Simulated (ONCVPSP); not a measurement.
## Building the ONCV potential for Sc (PBE, fully relativistic).

ONCVPSP 4.0.1 input, shortened (lines: element, Z, core and valence counts, functional; n l f; lmax; l rc ep ncon nbas qcut; lloc lpopt rc5 dvloc0; l nproj debl; icmod fcfact rcfact), PBE, fully relativistic:

```
  Sc 21.00    3    4        4      upf
    1    0    2.00
    2    0    2.00
    2    1    6.00
    3    0    2.00
    3    1    6.00
    3    2    1.00
    4    0    2.00
    2
    0    1.80    0.00    5    9    5.90
    1    1.35    0.00    4    9   10.00
    2    2.60    0.00    4    9    5.90
    4    5    0.90    1.00
    0    3    3.10
    1    2    2.50
    2    2    1.10
    3    4.75    1.60
```

Open shells are filled in proportion to 2j + 1.

All-electron outer shells of the reference configuration (PBE, scalar-relativistic, ld1.x):

```tsv
shell	level (eV)	outermost node (bohr)	outermost maximum (bohr)
2p	-388.26	–	0.23
3s	-55.04	0.42	0.92
3p	-33.63	0.39	0.97
4s	-4.18	1.33	3.14
3d	-3.23	–	1.10
```

**Question.** Does the generator finish with these settings?

**Answer.** Yes, a potential is produced and its reference levels are reproduced.

**Question.** Estimate the cutoffs (Ha) at which the residual kinetic energy of the hardest occupied pseudo-wave falls to 1 and 0.1 mHa per electron.

**Answer.** 18 Ha and 35 Ha.

**Question.** Does the potential have ghost states?

**Answer.** No bound ghost flagged; GHOST(+) flagged for s at 359.1 eV.

**Question.** Which valence shell sets the plane-wave cutoff?

**Answer.** 3p: 18 Ha for 1 mHa per electron, against 14 Ha for 3s.

Its largest configuration-test error is -346 meV (3s1 3p6 3d1 4s2). 1 of 4 tests not solved or not reliable.

Timing: the ONCVPSP run behind this took 7.4 s on one thread (processor not recorded).
